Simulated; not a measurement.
Stepwise reaction of `C#C[Si](F)(F)C#C` with hydrogen, as a gas-phase model of exchange steps in deposition or etching. ΔE in kJ/mol; ΔG adds harmonic PBE0-D4 terms to CCSD(T)/CBS, at 1 bar.

Isolated molecules relaxed with PBE0-D4/def2-TZVP; ΔE leaves out vibrations. CCSD(T)/CBS is the MP2 limit (def2-TZVPP, def2-QZVPP) plus CCSD(T) − MP2 in def2-TZVPP, frozen cores. This one scheme is used for every species. DFT in def2-TZVPP. B3LYP here is the variant with VWN-RPA as its local correlation; programs differ in this.

```json
{"step": "1", "reaction": "`C#C[Si](F)(F)C#C` + H₂ → `C#C[SiH](F)F` + `C#C`", "PBE-D4": "25.7", "B3LYP-D4": "22.8", "ωB97M-V": "20.0", "CCSD(T)/CBS": "21.5", "ΔG(400 K)": "22.0"}
{"step": "2", "reaction": "`C#C[SiH](F)F` + H₂ → `F[SiH2]F` + `C#C`", "PBE-D4": "26.9", "B3LYP-D4": "23.6", "ωB97M-V": "21.8", "CCSD(T)/CBS": "23.2", "ΔG(400 K)": "28.4"}
```

(1) By hand: ΔE of the 2 steps together at CCSD(T)/CBS.

Answers

(1) (21.5) + (23.2) = 44.7 kJ/mol, or 22.4 kJ/mol a step.

In ΔE the steps differ by no more than 1.7 kJ/mol. All are uphill at CCSD(T)/CBS. ΔG lies between 22.0 and 28.4 kJ/mol a step. PBE-D4 differs from CCSD(T)/CBS by 3.7 to 4.2 kJ/mol a step. Isolated molecules leave out the surface, adducts and barriers. Largest T1 diagnostic: 0.013.

Wall-clock times of runs on species here (2 to 9 atoms): PBE-D4/def2-TZVPP single point (5 runs), 0.1 to 2.5 s each; MP2/def2-QZVPP single point (2 runs), 16 to 18 s each. They ran on 2 to 4 threads of Arm Neoverse V2 (where recorded). Some hosts were shared, so the times are rough. The program was a development build.
